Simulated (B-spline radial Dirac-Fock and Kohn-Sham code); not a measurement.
Auger decay of the L2 hole in Rn⁶⁺

System: Rn⁶⁺, [Xe] 4f14 5d10 6s2.

The run's input, task.json:

```json
{"items": [{
  "Z": 86,
  "q": 6,
  "cfg": [[1, 0, 2], [2, 0, 2], [2, 1, 6], [3, 0, 2], [3, 1, 6], [3, 2, 10], [4, 0, 2], [4, 1, 6], [4, 2, 10], [4, 3, 14], [5, 0, 2], [5, 1, 6], [5, 2, 10], [6, 0, 2]],
  "A": 222,
  "rrms": 5.6915,
  "do": ["binding", "quiet", "decay"],
  "holes": ["K", "L1", "L2", "L3", "M1", "M2", "M3", "M4", "M5", "N1", "N2", "N3", "N4", "N5", "N6", "N7"]
}]}
```

Launch: `python xray_run.py task.json out`

Level of theory: independent-particle rates on relativistic LDA orbitals of the hole state (multipoles up to L = 3, Coulomb Auger matrix elements, transition energies from Dirac-Fock); a radial atomic solver. Kinetic energies are configuration averages from the vacuum level; the two-hole energies are estimated from single-hole states.

```
transition  kinetic energy (eV)  width (meV)  share (%)
   L2-L3N2               1628.4          229        6.0
   L2-L3N3               1791.2         56.0        1.5
   L2-L3N4               2022.4          273        7.1
   L2-L3N5               2054.1         71.0        1.9
   L2-L3O2               2449.5         45.9        1.2
   L2-L3O4               2567.8         44.1        1.1
   L2-M1M2               8532.3          124        3.2
   L2-M2M2               8838.0          121        3.2
   L2-M2M3               9472.1          323        8.4
   L2-M2M4               9994.7          153        4.0
   L2-M2M5              10113.5          235        6.1
   L2-M3M4              10611.7          190        4.9
   L2-M4M4              11124.2          143        3.7
   L2-M4M5              11251.9          589       15.4
   L2-M2N2              12090.6         50.6        1.3
   L2-M2N3              12248.8         78.4        2.0
   L2-M2N4              12481.0         35.3        0.9
   L2-M2N5              12510.9         54.0        1.4
   L2-M3N2              12709.4         53.5        1.4
   L2-M3N4              13102.1         36.3        0.9
   L2-M4N3              13391.5         43.0        1.1
   L2-M4N4              13624.8         54.7        1.4
   L2-M4N5              13653.3          124        3.2
   L2-M5N4              13751.2         91.1        2.4
```

The listed channels hold 84 % of the non-radiative rate. Summed by principal shells, of 3.83 eV in all: LMM 51.2 %, LMN 21.2 %, LLN 17.8 %, LMO 3.7 %, LLO 3.1 %, LNN 2.1 %.

Values without a named source are computed, but for edge energies of neutral atoms, which are taken from tables.
